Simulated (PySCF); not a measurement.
**19F shieldings along a series**

GIAO PBE0/pcSseg-1 on GFN2-xTB geometries (PySCF 2.14, gas phase, non-relativistic):

```tsv
SMILES	Hirshfeld charge (e) of F	σ(F) (ppm)
COC([SiH3])([SiH3])CCF	-0.129	426.0
OCC([SiH3])([SiH3])CCF	-0.097	411.0
FCCC([SiH3])([SiH3])C(Cl)Cl	-0.087	416.1
FCCC([SiH3])([SiH3])S[SiH3]	-0.124	425.5
FCCC([SiH3])([SiH3])C[SiH3]	-0.102	414.2
COC(=O)C([SiH3])([SiH3])CCF	-0.109	418.1
C=CC([SiH3])([SiH3])CCF	-0.095	410.7
O=COC([SiH3])([SiH3])CCF	-0.095	411.7
N#CC([SiH3])([SiH3])CCF	-0.092	411.4
FCCC([SiH3])[SiH3]	-0.098	410.0
```

(1) Fit σ(F) as a line in the Hirshfeld charge of F. How well does it hold?

(2) A further member, `C=NC([SiH3])([SiH3])CCF`, has x = -0.126. What does the line predict, and what does the calculation give?

## Answers

(1) σ = 376.1 − 383.0 x, with x in e; correlation -0.88, rms deviation 2.7 ppm, largest 6.7 ppm at `FCCC([SiH3])([SiH3])C(Cl)Cl`. A charge says how many electrons sit at the atom, not how easily they circulate, so such a line holds only within like compounds.

(2) The line gives 424.4 ppm; the calculation 422.0 ppm, a difference of -2.4 ppm, within the usual scatter of the fit.

Run times: 11 timed runs behind this (PBE0/pcSseg-1 NMR shielding; inputs of 17 to 23 atoms) needed 22 s to 1.8 min of wall time each (median 71 s), on one thread of Arm Neoverse N1 or Arm Neoverse V2. The hosts were shared, so the times are rough.
